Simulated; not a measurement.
Reaction (formal exchange of groups at the Si–Al bond): `F[Si](F)(F)[AlH2]` + `BC` → `CB[Si](F)(F)F` + `[AlH3]`

Isolated molecules relaxed with PBE0-D4/def2-TZVP; ΔE leaves out vibrations. CBS: MP2 limit from def2 TZ/QZ plus the TZ coupled-cluster correction, frozen cores. This one scheme is used for every species. Functionals use def2-TZVPP. One conformer a species, not always the lowest.

`F[Si](F)(F)[AlH2]`:

```xyz
7

F    -1.345   -0.730   -1.592
Si    0.002   -0.677   -0.753
F     1.159   -0.387   -1.804
F     0.243   -2.154   -0.220
Al   -0.022    0.976    1.076
H    -1.306    1.868    1.311
H     1.269    1.103    1.981
```

`BC`:

Z-matrix (Å, degrees):
```
C
B 1 1.548
H 1 1.091 2 115.2
H 1 1.105 2 103.3 3 -114.8
H 1 1.091 2 115.2 3 130.4
H 2 1.199 1 120.9 3 -157.0
H 2 1.199 1 120.9 3 26.7
```

`CB[Si](F)(F)F`:

Cartesian coordinates in Å:
```
C 0.909 0.665 1.105
B -0.414 0.048 0.606
Si -0.686 -0.555 -1.292
F 0.563 -0.281 -2.229
F -1.916 0.185 -1.963
F -0.972 -2.112 -1.381
H 1.540 1.133 0.348
H 0.819 1.303 1.985
H 1.466 -0.230 1.446
H -1.310 -0.156 1.374
```

`[AlH3]`:

Cartesian coordinates in Å:
```
Al 0.000 0.000 0.000
H 0.590 0.961 1.115
H 0.925 -0.500 -1.187
H -1.516 -0.461 0.072
```

```csv
level,ΔE (eV)
BLYP-D4,0.11
PBE-QIDH,0.12
CCSD/def2-SVP,0.00
HF/def2-QZVPP,0.12
```

**Question.** What does CCSD(T)/CBS give? (Best estimate.)

**Answer.** The program gave: +0.12 eV. The listed levels differ from it by -0.01, 0.00, -0.12, 0.00 eV.

Largest T1 diagnostic among the species: 0.012.

Leaving LDA and LC-ωPBE aside and taking each functional with its dispersion term where it has one, the values, not all of them listed here, spread over 0.22 eV, from B97M-V to PBE-D4. LDA lies −0.06 eV from PBE without D4. From BLYP to BHLYP (50 % exact exchange), in def2-TZVPP and without D4, ΔE moves by −0.04 eV.

CCSD(T)/CBS has its own doubt, a few kJ/mol and more with outer-core shells, so smaller differences from it don't rank the levels.

Wall-clock times of runs on species here (4 to 10 atoms): PBE-D4/def2-TZVPP single point (4 runs), 0.4 to 3 s each on 2 to 4 threads; BLYP-D4/def2-TZVPP single point (4 runs), 0.35 to 2.4 s each on 2 to 4 threads; LC-wPBE/def2-TZVPP single point (2 runs), 1.5 to 3.2 s each on 2 threads; B97M-V/def2-TZVPP single point (4 runs), 1 to 10 s each on 2 to 4 threads; MP2/def2-QZVPP single point (2 runs), 20 s each on 2 to 4 threads; PBE0-D4/def2-TZVP vibrational analysis (4 runs), 6 s to 2.2 min each on 2 to 4 threads. The processor was Arm Neoverse V1 (where recorded). Some hosts were shared, and the program was a development build.
